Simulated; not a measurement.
`C#C[O][AlH][CH3]` + `C[SiH2]N` → `[CH3][AlH][NH][SiH2]C` + `C#CO`  (ligand exchange at the Al–O bond)

Program: an electronic-structure code. Geometries: PBE0-D4/def2-TZVP. ΔE: electronic, gas phase. CBS: MP2 limit from def2 TZ/QZ plus the TZ coupled-cluster correction, frozen cores. This one scheme is used for every species. Functionals use def2-TZVPP. HSE06 is defined as in plane-wave codes. Each species was taken in one conformer, which may not be the lowest.

```
             level  ΔE (eV)
         r2SCAN-D4     0.57
          HSE06-D4     0.53
          BHLYP-D4     0.60
           ωB97X-V     0.56
         CAM-B3LYP     0.62
    MP2/def2-TZVPP     0.54
    MP2/def2-QZVPP     0.56
SCS-MP2/def2-QZVPP     0.57
```

**Question.** What does CCSD(T)/CBS give? (Estimate.)

**Answer.** The program gave: +0.54 eV. The listed levels differ from it by 0.03, -0.01, 0.06, 0.02, 0.08, 0.00, 0.02, 0.03 eV.

Largest T1 diagnostic among the species: 0.013.

The D4 term adds −0.03 eV with B3LYP and −0.02 eV with PBE0; it sums over pairs of atoms, weighted by their polarisabilities, and B3LYP, whose exchange is more repulsive, gets the larger term. In def2-TZVPP, CCSD(T) changes the Hartree–Fock value by −0.13 eV (the triples alone add −0.02 eV) and MP2 changes it by −0.10 eV. Leaving LDA and LC-ωPBE aside and taking each functional with its dispersion term where it has one, the values, not all of them listed here, spread over 0.08 eV, from revPBE-D4 to CAM-B3LYP-D4.

B3LYP here is the variant with VWN-RPA as its local correlation; programs differ in this.

CCSD(T)/CBS has its own doubt, a few kJ/mol and more with outer-core shells, so smaller differences from it don't rank the levels.

Wall times of runs on species here (5 to 15 atoms): revPBE-D4/def2-TZVPP single point (4 runs), 0.4 to 2.9 s each; BHLYP-D4/def2-TZVPP single point (4 runs), 0.55 to 4.5 s each; PBE0-D4/def2-TZVP relaxation (4 runs), 3.5 to 43 s each; CCSD(T)/def2-TZVPP single point (4 runs), 2.7 s to 9.4 min each. They ran on 2 to 4 threads of various Arm Neoverse and Intel Xeon processors (where recorded). Some hosts were shared, and the program was a development build.
